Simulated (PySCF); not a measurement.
Input for PySCF:
```python
from pyscf import gto, scf, dft

mol = gto.Mole()
mol.atom = '''
    Cl    0.00000000    0.00000000    0.00000000
'''
mol.basis = 'pcseg-1'
mol.spin = 1
mol.verbose = 4
mol.build()

mf = dft.UKS(mol)
mf.xc = 'scan'
mf.kernel()
```

Question: What does this run give for the number of basis functions and the total energy?

Answer: 
| Property | Result |
|---|---|
| number of basis functions | 18 |
| total energy | -460.150 hartree |

The energy belongs to the state on which the SCF converged, which isn't shown to be the lowest.
